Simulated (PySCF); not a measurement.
Input for PySCF:
```python
from pyscf import gto, scf, dft

mol = gto.M(
    atom='''
F     2.491847   -0.188296    0.798421
C     1.314185    0.246835    0.424680
F     1.260674    1.558248    0.421121
C     0.282299   -0.525202    0.085216
F     0.376068   -1.856638    0.101497
C    -1.064361    0.031018   -0.341549
F    -1.610870    0.786249    0.618079
F    -0.954475    0.807488   -1.425501
F    -1.917994   -0.942152   -0.625849
''',
    basis='6-311++g**',
    charge=0,
    spin=0,
    verbose=4,
)

mf = dft.RKS(mol)
mf.xc = 'lda,vwn'
mf = mf.density_fit(auxbasis='def2-universal-jkfit')
mf.kernel()
```

Task: Predict the total energy from DF-SVWN5/6-311++G** in PySCF.

Result: -708.7847 Eh

Task: What Mulliken (on the basis functions themselves) charges in atom order does DF-SVWN5/6-311++G** give?

Result: F1 -0.04, C2 0.13, F3 -0.05, C4 0.18, F5 -0.09, C6 0.00, F7 -0.03, F8 -0.03, F9 -0.07
